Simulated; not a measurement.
Someone meant to run MP2/STO-3G run with an electronic-structure code on C$_{4}$H$_{10}$BO$_{3}$, charge -1, singlet, at a GFN2-xTB geometry (a state made from the parent by changing its charge) (a gas-phase anion, which may not be bound at this level).

The input:
Input:
```yaml
crystal:
  periodic: [false, false, false]
  atoms:
    - {symbol: C, position_ang: [-3.26261614, -0.56582763, -0.16694160]}
    - {symbol: C, position_ang: [-2.32174130, 0.63244116, 0.02188148]}
    - {symbol: O, position_ang: [-1.11347288, 0.45950418, -0.63171982]}
    - {symbol: B, position_ang: [-0.00499610, -0.02704256, 0.19772690]}
    - {symbol: O, position_ang: [-0.00985833, -0.22043756, 1.44745393]}
    - {symbol: O, position_ang: [1.11241867, -0.24184755, -0.72964608]}
    - {symbol: C, position_ang: [2.31449291, -0.60703497, -0.14778705]}
    - {symbol: C, position_ang: [3.28194474, 0.57816771, -0.02031026]}
    - {symbol: H, position_ang: [-4.21583913, -0.38898045, 0.33242504]}
    - {symbol: H, position_ang: [-3.43824839, -0.73980813, -1.22727908]}
    - {symbol: H, position_ang: [-2.78977802, -1.44760489, 0.25682350]}
    - {symbol: H, position_ang: [-2.14822407, 0.77225908, 1.10092651]}
    - {symbol: H, position_ang: [-2.80881659, 1.54089258, -0.37898644]}
    - {symbol: H, position_ang: [2.78439080, -1.38973032, -0.77260667]}
    - {symbol: H, position_ang: [2.13290651, -1.02067232, 0.85713264]}
    - {symbol: H, position_ang: [4.22878189, 0.25624760, 0.41449614]}
    - {symbol: H, position_ang: [2.82827336, 1.33137375, 0.61819856]}
    - {symbol: H, position_ang: [3.46635318, 1.01700560, -0.99952435]}
basis:
  gaussian:
    orbitals: STO-3G
total_charge: -1
magnetization: {spin_polarized: false}
correlation: {method: mp2, frozen_orbitals: {"C": 0}}
```

What the program printed (banner, timings and long lists left out):

```
Functional definition: HF
Error: "frozen_orbitals" has no count for O
```

Problem. What went wrong, and how is it mended?

Solution. frozen_orbitals names only one element. The program stops before any SCF cycle: `Error: "frozen_orbitals" has no count for O`. Mend: name every element, or drop it.
```diff
 magnetization: {spin_polarized: false}
-correlation: {method: mp2, frozen_orbitals: {"C": 0}}
+correlation: {method: mp2}
```
The mended run converges to -401.71500 Eh.
